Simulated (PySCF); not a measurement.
Isomers of C6H9OP.

All values: CAM-B3LYP/def2-SVPD (PySCF) at GFN2-xTB geometries, gas phase, one conformer each. Core orbitals are frozen in the response; Δα² is half the sum of the squared differences of the principal polarisabilities.

(1) Rank by HOMO–LUMO gap, highest first.
A. `[CH:1]#[C:2][P@@H:3](=[O:4])[CH:5]1[CH2:6][CH2:7][CH2:8]1` with C2–P3–C5–C6 62°, P3–C5–C6–C7 102°, C5–C6–C7–C8 10°, C6–C7–C8–C5 -10°, P3–C5–C8–C7 -105°
B. `[CH3:1][P:2]1(=[O:3])[CH:4]=[CH:5][CH2:6][CH:7]=[CH:8]1` with C1–P2–C4–C5 88°, C4–C5–C6–C7 30°, C5–C6–C7–C8 -30°, C1–P2–C8–C7 -88°
C. `[CH:1]#[C:2][P:3]([CH3:4])[CH2:5][C:6]([CH3:7])=[O:8]` with C2–P3–C5–C6 -179°, P3–C5–C6–C7 -171°
D. `[CH2:1]=[CH:2][C:3]1=[CH:4][P@@H:5](=[O:6])[CH2:7][CH2:8]1` with C1–C2–C3–C4 173°, C3–C4–P5–O6 -137°, C4–P5–C7–C8 21°, P5–C7–C8–C3 -25°, C2–C3–C8–C7 -164°
E. `[O:1]=[C:2]=[P:3][CH:4]1[CH2:5][CH2:6][CH2:7][CH2:8]1` with C2–P3–C4–C5 63°, P3–C4–C5–C6 -144°, C4–C5–C6–C7 -10°, C5–C6–C7–C8 33°, C6–C7–C8–C4 -43°
F. `[CH2:1]=[CH:2][P:3]1(=[O:4])[CH2:5][CH:6]=[CH:7][CH2:8]1` with C1–C2–P3–O4 0°, C2–P3–C5–C6 86°, P3–C5–C6–C7 16°, C6–C7–C8–P3 -16°, C2–P3–C8–C7 -85°

(2) Rank by HOMO energy, highest first.
A. `[O:1]=[C:2]=[P:3][CH:4]1[CH2:5][CH2:6][CH2:7][CH2:8]1` with C2–P3–C4–C5 63°, P3–C4–C5–C6 -144°, C4–C5–C6–C7 -10°, C5–C6–C7–C8 33°, C6–C7–C8–C4 -43°
B. `[CH:1]#[C:2][P@@H:3](=[O:4])[CH:5]1[CH2:6][CH2:7][CH2:8]1` with C2–P3–C5–C6 62°, P3–C5–C6–C7 102°, C5–C6–C7–C8 10°, C6–C7–C8–C5 -10°, P3–C5–C8–C7 -105°
C. `[CH2:1]=[CH:2][P:3]1(=[O:4])[CH2:5][CH:6]=[CH:7][CH2:8]1` with C1–C2–P3–O4 0°, C2–P3–C5–C6 86°, P3–C5–C6–C7 16°, C6–C7–C8–P3 -16°, C2–P3–C8–C7 -85°
D. `[CH:1]#[C:2][P:3]([CH3:4])[CH2:5][C:6]([CH3:7])=[O:8]` with C2–P3–C5–C6 -179°, P3–C5–C6–C7 -171°
E. `[CH2:1]=[CH:2][C:3]1=[CH:4][P@@H:5](=[O:6])[CH2:7][CH2:8]1` with C1–C2–C3–C4 173°, C3–C4–P5–O6 -137°, C4–P5–C7–C8 21°, P5–C7–C8–C3 -25°, C2–C3–C8–C7 -164°
F. `[CH2:1]=[CH:2]/[CH:3]=[P:4]/[CH2:5][C:6]([CH3:7])=[O:8]` with C1–C2–C3–P4 180°, C3–P4–C5–C6 64°, P4–C5–C6–C7 82°

(3) Rank by dipole moment, highest first.
A. `[O:1]=[C:2]=[P:3][CH:4]1[CH2:5][CH2:6][CH2:7][CH2:8]1` with C2–P3–C4–C5 63°, P3–C4–C5–C6 -144°, C4–C5–C6–C7 -10°, C5–C6–C7–C8 33°, C6–C7–C8–C4 -43°
B. `[CH2:1]=[CH:2][P:3]1(=[O:4])[CH2:5][CH:6]=[CH:7][CH2:8]1` with C1–C2–P3–O4 0°, C2–P3–C5–C6 86°, P3–C5–C6–C7 16°, C6–C7–C8–P3 -16°, C2–P3–C8–C7 -85°
C. `[CH:1]#[C:2][P:3]([CH3:4])[CH2:5][C:6]([CH3:7])=[O:8]` with C2–P3–C5–C6 -179°, P3–C5–C6–C7 -171°
D. `[CH2:1]=[CH:2]/[CH:3]=[P:4]/[CH2:5][C:6]([CH3:7])=[O:8]` with C1–C2–C3–P4 180°, C3–P4–C5–C6 64°, P4–C5–C6–C7 82°
E. `[CH:1]#[C:2][P@@H:3](=[O:4])[CH:5]1[CH2:6][CH2:7][CH2:8]1` with C2–P3–C5–C6 62°, P3–C5–C6–C7 102°, C5–C6–C7–C8 10°, C6–C7–C8–C5 -10°, P3–C5–C8–C7 -105°
F. `[CH2:1]=[CH:2][C:3]1=[CH:4][P@@H:5](=[O:6])[CH2:7][CH2:8]1` with C1–C2–C3–C4 173°, C3–C4–P5–O6 -137°, C4–P5–C7–C8 21°, P5–C7–C8–C3 -25°, C2–C3–C8–C7 -164°

## Answers

(1) A (9.80 eV), F (9.35 eV), B (9.22 eV), C (8.40 eV), D (7.99 eV), E (6.98 eV).

(2) A (-7.66 eV), F (-7.79 eV), D (-7.98 eV), E (-8.61 eV), C (-8.90 eV), B (-9.19 eV).

(3) F (5.35 D), E (4.61 D), B (4.10 D), C (3.30 D), A (2.44 D), D (1.73 D).

All values together:

| SMILES | μ (D) | HOMO (eV) | LUMO (eV) | α (Å³) | Δα (Å³) |
| --- | --- | --- | --- | --- | --- |
| O=C=PC1CCCC1 | 2.44 | -7.66 | -0.69 | 13.96 | 3.36 |
| C#CP(C)CC(C)=O | 3.30 | -7.98 | 0.42 | 14.52 | 6.08 |
| C=CP1(=O)CC=CC1 | 4.10 | -8.90 | 0.46 | 13.48 | 3.88 |
| CP1(=O)C=CCC=C1 | 5.50 | -8.97 | 0.26 | 13.38 | 4.85 |
| C#C[P@@H](=O)C1CCC1 | 4.61 | -9.19 | 0.61 | 13.27 | 5.03 |
| C=C/C=P/CC(C)=O | 1.73 | -7.79 | -1.21 | 16.45 | 11.26 |
| C=CC1=C[P@@H](=O)CC1 | 5.35 | -8.61 | -0.61 | 14.40 | 9.20 |

Conformers: `[O:1]=[C:2]=[P:3][CH:4]1[CH2:5][CH2:6][CH2:7][CH2:8]1` with C2–P3–C4–C5 63°, P3–C4–C5–C6 -144°, C4–C5–C6–C7 -10°, C5–C6–C7–C8 33°, C6–C7–C8–C4 -43°; `[CH:1]#[C:2][P:3]([CH3:4])[CH2:5][C:6]([CH3:7])=[O:8]` with C2–P3–C5–C6 -179°, P3–C5–C6–C7 -171°; `[CH2:1]=[CH:2][P:3]1(=[O:4])[CH2:5][CH:6]=[CH:7][CH2:8]1` with C1–C2–P3–O4 0°, C2–P3–C5–C6 86°, P3–C5–C6–C7 16°, C6–C7–C8–P3 -16°, C2–P3–C8–C7 -85°; `[CH3:1][P:2]1(=[O:3])[CH:4]=[CH:5][CH2:6][CH:7]=[CH:8]1` with C1–P2–C4–C5 88°, C4–C5–C6–C7 30°, C5–C6–C7–C8 -30°, C1–P2–C8–C7 -88°; `[CH:1]#[C:2][P@@H:3](=[O:4])[CH:5]1[CH2:6][CH2:7][CH2:8]1` with C2–P3–C5–C6 62°, P3–C5–C6–C7 102°, C5–C6–C7–C8 10°, C6–C7–C8–C5 -10°, P3–C5–C8–C7 -105°; `[CH2:1]=[CH:2]/[CH:3]=[P:4]/[CH2:5][C:6]([CH3:7])=[O:8]` with C1–C2–C3–P4 180°, C3–P4–C5–C6 64°, P4–C5–C6–C7 82°; `[CH2:1]=[CH:2][C:3]1=[CH:4][P@@H:5](=[O:6])[CH2:7][CH2:8]1` with C1–C2–C3–C4 173°, C3–C4–P5–O6 -137°, C4–P5–C7–C8 21°, P5–C7–C8–C3 -25°, C2–C3–C8–C7 -164°.

Run times: 7 timed runs behind this (TDDFT CAM-B3LYP/def2-SVPD; inputs of 17 atoms) needed 58 s to 3.6 min of wall time each (median 65 s), on one thread of Arm Neoverse V1 or Arm Neoverse V2 (where recorded). Some hosts were shared, so the times are rough.
